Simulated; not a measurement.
Kinetic energies: the exact non-interacting value of the Kohn-Sham orbitals and orbital-free approximations, in hartree. Species: He+ 1s1; Zn2+ [Ar] 3d10; Ge2+ [Ar] 3d10 4s2; Th4+ [Rn]; Te4+ [Kr] 4d10 5s2. Method: non-relativistic Kohn-Sham, exchange-only B88, spin-polarised, spherical densities, point nucleus; computed with a radial shooting solver on a logarithmic mesh with Libxc functionals. Every spin shell is full or empty, so the densities are truly spherical. Functionals are evaluated on that one density, not self-consistently.

functional	He+	Zn2+	Ge2+	Th4+	Te4+
exact	1.99513	1777.15	2074.71	24357.4	6608.54
Thomas-Fermi	1.8226	1664.1	1946.5	23278	6262.5
TF + vW/9	2.0443	1761.6	2057.8	24199	6563.9
TF + vW/5	2.2217	1839.6	2146.9	24936	6805.1
revAPBEK	2.0498	1781.0	2080.2	24403	6627.9
Thakkar	2.0391	1767.2	2063.9	24163	6569.8
LKT	3.2357	2192.3	2547.8	28069	7858.9
PG1	3.0885	2106.0	2449.0	27247	7590.3
Ernzerhof	2.1202	1768.5	2065.5	24247	6582.0

Timing: 5 timed runs behind this took 0.03 to 0.22 s of wall time each (median 0.12 s), on one thread (processor not recorded).
